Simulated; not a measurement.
Trial structure: CH7Si2 (intended: SMILES [SiH3][CH][SiH3]), positions of Si1 and C2 exchanged.

```xyz
10

Si     0.0752    -0.3587    -0.5397
C      1.6544     0.2120     0.2622
Si    -1.6849    -0.0656    -0.0136
H      2.7363    -0.7184    -0.0753
H      2.0169     1.5481    -0.2327
H      1.4939     0.2779     1.7151
H      0.1948    -0.9251    -1.4575
H     -2.4481    -1.3147    -0.1375
H     -2.3116     0.9367    -0.8894
H     -1.7270     0.4079     1.3683
```
Charge 0, spin multiplicity 2.

### Question
What does the optimisation end at, by PBE0/def2-TZVP, unrestricted?

### Answer
After 18 energy evaluations the energy has fallen by 203.5 kcal/mol and it rearranges, SMILES C[SiH][SiH3]. Against the start: Newly counted as bonds: C2–H4 (1.47 → 1.09 Å), C2–H5 (1.47 → 1.09 Å), C2–H6 (1.46 → 1.09 Å). The end point (C1): minimum.

Final geometry:
```xyz
10

Si     0.3429    -0.8312    -0.3429
C      1.7421     0.2768     0.2501
Si    -1.8087    -0.0617     0.1050
H      2.7072    -0.2117     0.1001
H      1.7504     1.2206    -0.3033
H      1.6353     0.5054     1.3122
H      0.5248    -1.1913    -1.7800
H     -2.7994    -1.0646    -0.3701
H     -2.1200     1.2449    -0.5453
H     -1.9747     0.1131     1.5742
```

The intended structure (SMILES [SiH3][CH][SiH3]) lies 14.2 kcal/mol higher at this level. At the end point <S²> = 0.75. Bonds are judged by distance (1.2 times the sum of covalent radii, 1.32 for bridging hydrogen, 1.5 where pieces are held stiffly; atoms across a flat four-ring of two O, N, S or halogen bridges, and doubly bridged s-block atoms, are not joined).

The first relaxation and Hessian took about 7 core-minutes (a rough figure).
